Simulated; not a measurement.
The polonium ion Po36+, 48 electrons, occupied as [Kr] 4d10 4f2 (the NIST ground configuration). Method: scalar-relativistic Kohn-Sham, r2SCAN, spin-polarised, spherical densities, finite nucleus; open shells are filled with parallel spins first (spin-orbit coupling, left out, can overturn this in heavy ions); meta-GGA in the generalised Kohn-Sham scheme; Fermi nuclear charge, rms radius 5.5628 fm; computed with a radial shooting solver on a logarithmic mesh with Libxc functionals.

X-ray form factor f0, the Fourier transform of the density (f0(0) = 48):

sin(theta)/lambda (1/angstrom),f0 (electrons)
0.05,47.933
0.1,47.734
0.15,47.404
0.2,46.948
0.25,46.373
0.3,45.684
0.4,44.002
0.5,41.983
0.6,39.716
0.8,34.812
1,29.971
1.25,24.731
1.5,20.749
2,15.991

The run behind this needed 0.17 s of wall time on one thread (processor not recorded).
